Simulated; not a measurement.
All-electron atom: Fm34+ in [Kr] 4d10 4f14 5s2 5p4 (the NIST ground configuration).

Method: Dirac Kohn-Sham, exchange-only PBE, spin-unpolarised, spherical densities, finite nucleus; open shells fill j = l - 1/2 first; Fermi nuclear charge, rms radius 5.89 fm (estimated from 0.836 A^(1/3) + 0.57 fm); computed with a radial shooting solver on a logarithmic mesh with Libxc functionals.

Energy parts (Ry):
part                    energy
total              -68694.2785
kinetic             88716.8587
electron-nucleus  -176195.2942
Hartree             19809.6808
exchange            -1025.5239

Orbitals (lengths in bohr, moments of r in powers of bohr; r(max) is where P^2 peaks):
orbital  occ.  eigenvalue (Ry)    r(max)  <1/r>
1s1/2       2        -10526.40  0.006922  143.4
2s1/2       2        -2094.826   0.04254  37.03
2p1/2       2        -2031.792   0.02951  37.10
2p3/2       4        -1601.921   0.03954  25.13
3s1/2       2        -599.3549    0.1206  13.35
3p1/2       2        -569.8989    0.1109  13.28
3p3/2       4        -468.3807    0.1306  10.09
3d3/2       4        -422.0716   0.09966  9.998
3d5/2       6        -402.5211    0.1047  9.416
4s1/2       2        -213.8784    0.2664  5.772
4p1/2       2        -200.0986    0.2613  5.673
4p3/2       4        -171.9825    0.2978  4.586
4d3/2       4        -150.2240    0.2838  4.424
4d5/2       6        -145.1559    0.2938  4.221
4f5/2       6        -116.6207    0.2434  4.003
4f7/2       8        -115.1748    0.2476  3.927
5s1/2       2        -100.8679    0.5252  2.825
5p1/2       2        -94.78956    0.5317  2.744
5p3/2       2        -85.72537    0.5914  2.361
5d3/2       0        -76.28686    0.6064  2.233
5d5/2       0        -74.64954    0.6222  2.164
6s1/2       0        -59.35462    0.9110  1.673

The highest occupied level is 5p3/2 at -1166.4 eV. For comparison, the ionisation energy in NIST's Atomic Spectra Database is 1190 eV (theoretical). In exact Kohn-Sham theory the highest level is minus the ionisation energy, but local and semilocal functionals leave it too shallow, through self-interaction and a potential that decays too fast; potentials with the right tail come closer. Summed over all electrons, <r^2> = 5.735 bohr^2, which gives a Langevin (diamagnetic) susceptibility term of -4.54 x 10^-6 cm^3/mol.

Beside tabulated values, note that spin-unpolarised runs miss the spin-polarisation part of the exchange energy of open shells.

The run behind this needed 0.14 s of wall time on one thread (processor not recorded).
